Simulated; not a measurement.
Reaction (ligand exchange at the Si–N bond): `O/C(F)=N/[SiH3]` + `C=CNC` → `C=CN(C)[SiH3]` + `N=C(O)F`

Gas-phase electronic energies from the program, PBE0-D4/def2-TZVP geometries. CCSD(T)/CBS adds triple-zeta CCSD(T) − MP2 to the extrapolated MP2 energy (def2 sets, frozen cores). One conformer a species, not always the lowest.

```
          species  MP2/def2-SVP energy (Eh)
`O/C(F)=N/[SiH3]`                -558.34844
          `C=CNC`                -172.55268
  `C=CN(C)[SiH3]`                -462.67714
        `N=C(O)F`                -268.22635
```

Problem. Work out ΔE.

Solution. ΔE = (-462.67714) + (-268.22635) − (-558.34844) − (-172.55268) = -0.00237 Eh = -6.2 kJ/mol. CCSD(T)/CBS gives -7.2 kJ/mol.

Largest T1 diagnostic among the species: 0.013.

Leaving LDA and LC-ωPBE aside and taking each functional with its dispersion term where it has one, the values, not all of them listed here, spread over 5.1 kJ/mol, from revPBE-D4 to B2PLYP. LDA lies −8.3 kJ/mol from PBE without D4. The D4 term adds −7.6 kJ/mol with B3LYP and −4.1 kJ/mol with PBE0; it sums over pairs of atoms, weighted by their polarisabilities, and B3LYP, whose exchange is more repulsive, gets the larger term. From BLYP to BHLYP (50 % exact exchange), in def2-TZVPP and without D4, ΔE moves by −4.3 kJ/mol.

B3LYP here is the variant with VWN-RPA as its local correlation; programs differ in this.

Wall times of runs on species here (6 to 14 atoms): LC-wPBE/def2-TZVPP single point (2 runs), 1.2 to 2.7 s each on 2 threads; PBE0-D4/def2-TZVP vibrational analysis (4 runs), 36 s to 3.8 min each on 2 to 4 threads. They ran on various AMD EPYC, Arm Neoverse and Intel Xeon processors (where recorded). Some hosts were shared with other jobs. The program was a development build.
